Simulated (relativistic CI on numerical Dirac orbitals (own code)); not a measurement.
## Cm LXXVII: q coefficients and field-shift factors

Calculated at this level of theory: Dirac-Coulomb-Breit CI, KLI orbitals optimised for each configuration, derivatives by finite differences, unscaled Slater integrals, QED left out (own radial code, finite nucleus).

CI space (outside the closed core [Ne]): 3s2.3p6.3d2, 3s2.3p5.3d3, 3s2.3p4.3d4, 3s.3p6.3d3, 3s.3p5.3d4, 3s2.3p6.3d.4s, 3s2.3p6.3d.4p, 3s2.3p6.4s2. Levels of other configurations are missing.

With x = (α/α₀)² − 1 an excitation energy changes as ω = ω₀ + qx; K = 2q/ω₀ is the relative enhancement. Terms are leading LS components, so labels can repeat. The field-shift factor is F = δν/δ⟨r²⟩ for the transition from the lowest level.

Lowest level 3s2.3p6.3d2 3F_2.

```csv
Level,ω₀ (cm⁻¹),q (cm⁻¹),K,F (GHz/fm²)
3s2.3p6.3d2 3P_0,280098,38570,0.275,5.26
3s2.3p6.3d2 3F_3,2013311,2.126e+06,2.11,187
3s2.3p6.3d2 3P_2,2130230,2.131e+06,2,185
3s2.3p6.3d2 1G_4,2168503,2.116e+06,1.95,189
3s2.3p6.3d2 3P_1,2196191,2.154e+06,1.96,186
3s2.3p5.3d3 3D°_2,3191904,325900,0.204,130
3s2.3p5.3d3 3P°_1,3272447,355300,0.217,132
3s2.3p5.3d3 3P°_0,3299525,344900,0.209,127
3s2.3p5.3d3 3F°_3,3303402,313900,0.19,134
3s2.3p6.3d2 3F_4,4114338,4.25e+06,2.07,374
3s2.3p6.3d2 1D_2,4217497,4.272e+06,2.03,373
3s2.3p6.3d2 1S_0,4485082,4.288e+06,1.91,382
3s2.3p5.3d3 5F°_3,5091019,2.432e+06,0.956,323
3s2.3p5.3d3 5G°_4,5154208,2.421e+06,0.939,329
3s2.3p5.3d3 5S°_2,5173135,2.436e+06,0.942,319
3s2.3p5.3d3 5D°_2,5217971,2.456e+06,0.941,318
3s2.3p5.3d3 5D°_1,5225880,2.45e+06,0.938,305
3s2.3p5.3d3 3H°_6,5231455,2.369e+06,0.906,336
3s2.3p5.3d3 3G°_5,5240403,2.397e+06,0.915,334
3s2.3p5.3d3 3G°_3,5253484,2.429e+06,0.925,315
3s2.3p5.3d3 5D°_0,5254243,2.445e+06,0.931,309
3s2.3p5.3d3 3F°_4,5258282,2.414e+06,0.918,314
3s2.3p5.3d3 3G°_4,5329238,2.415e+06,0.906,321
```

At this charge energies of transitions that change n are usually good to better than 1 %, and those within a shell (Δn = 0) to a few per cent.
